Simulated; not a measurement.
Reaction (cleavage of the B–Si bond): `B[SiH2]O[SiH2]F` + `[SiH3]C[AsH2]` → `B[AsH]C[SiH3]` + `F[SiH2]O[SiH3]`

Calculated with an electronic-structure code (gas phase, PBE0-D4/def2-TZVP geometries, no zero-point term in ΔE). CCSD(T)/CBS is the MP2 limit (def2-TZVPP, def2-QZVPP) plus CCSD(T) − MP2 in def2-TZVPP, frozen cores. Functionals use def2-TZVPP. For As outer-core shells are correlated without core-valence functions, which leaves a few kJ/mol of doubt a bond. Scalar relativity is left out up to krypton. Each species was taken in one conformer, which may not be the lowest.

| level | ΔE (kJ/mol) |
| --- | --- |
| PBE0-D4 | -46.9 |
| ωB97X-V | -44.2 |
| B2PLYP | -50.3 |
| MP2/def2-TZVPP | -59.9 |

Q: What does CCSD(T)/CBS give? (An estimate is asked.)

A: The calculation gave: -51.9 kJ/mol. The listed levels differ from it by 5.0, 7.7, 1.6, -8.0 kJ/mol.

Largest T1 diagnostic among the species: 0.014.

In def2-TZVPP, CCSD(T) changes the Hartree–Fock value by −8.8 kJ/mol (the triples alone add −2.7 kJ/mol) and MP2 changes it by −17.4 kJ/mol.

CCSD(T)/CBS has its own doubt, a few kJ/mol and more with outer-core shells, so smaller differences from it don't rank the levels.

Wall-clock times of runs on species here (9 to 12 atoms): PBE0-D4/def2-TZVPP single point (4 runs), 2.9 to 5.5 s each on 2 to 4 threads; PBE0-D4/def2-TZVP vibrational analysis (2 runs), 2.1 to 3.5 min each on 2 threads. They ran on Arm Neoverse V1 or Arm Neoverse V2 (where recorded). Some hosts were shared, so the times are rough. The program was a development build.
